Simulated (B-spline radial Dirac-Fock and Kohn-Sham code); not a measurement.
Two-hole binding energies of No⁶⁷⁺

System: nobelium as No⁶⁷⁺ in the configuration [Ar] 3d10 4s2 4p5.

Level of theory: Dirac-Fock energy differences between relaxed states, corrected for Breit and QED terms; an atomic code on a B-spline grid. U is the two-hole binding energy less the two single-hole energies, the effective repulsion of the holes after relaxation. Each two-hole energy is an average over J within one jj subconfiguration.

| holes | E(a) (eV) | E(b) (eV) | E(ab) (eV) | U (eV) |
| --- | --- | --- | --- | --- |
| 1s⁻² | 153563.2 | 153563.2 | 309714.1 | 2587.8 |
| 1s⁻¹ 2p1/2⁻¹ | 153563.2 | 32591.7 | 187036.2 | 881.3 |
| 1s⁻¹ 3p1/2⁻¹ | 153563.2 | 11382.3 | 165269.9 | 324.4 |
| 1s⁻¹ 3d3/2⁻¹ | 153563.2 | 9163.9 | 162978.3 | 251.2 |
| 1s⁻¹ 3d5/2⁻¹ | 153563.2 | 8862.4 | 162662.3 | 236.7 |
| 2s⁻² | 33553.9 | 33553.9 | 67585.7 | 478.0 |
| 2s⁻¹ 2p1/2⁻¹ | 33553.9 | 32591.7 | 66616.0 | 470.4 |
| 2p1/2⁻² | 32591.7 | 32591.7 | 65805.0 | 621.5 |
| 2s⁻¹ 3p1/2⁻¹ | 33553.9 | 11382.3 | 45188.4 | 252.2 |
| 2s⁻¹ 3d5/2⁻¹ | 33553.9 | 8862.4 | ? | ? |
| 2p1/2⁻¹ 3d3/2⁻¹ | 32591.7 | 9163.9 | 41999.9 | 244.3 |
| 2p1/2⁻¹ 3d5/2⁻¹ | 32591.7 | 8862.4 | 41690.8 | 236.7 |
| 3p1/2⁻² | 11382.3 | 11382.3 | 22966.2 | 201.6 |
| 3d3/2⁻² | 9163.9 | 9163.9 | 18522.3 | 194.5 |

Task: Give the missing two-hole energy and U.

Result: E(ab) = 42648.2 eV and U = 231.9 eV.

Values without a named source are computed, but for edge energies of neutral atoms, which are taken from tables.
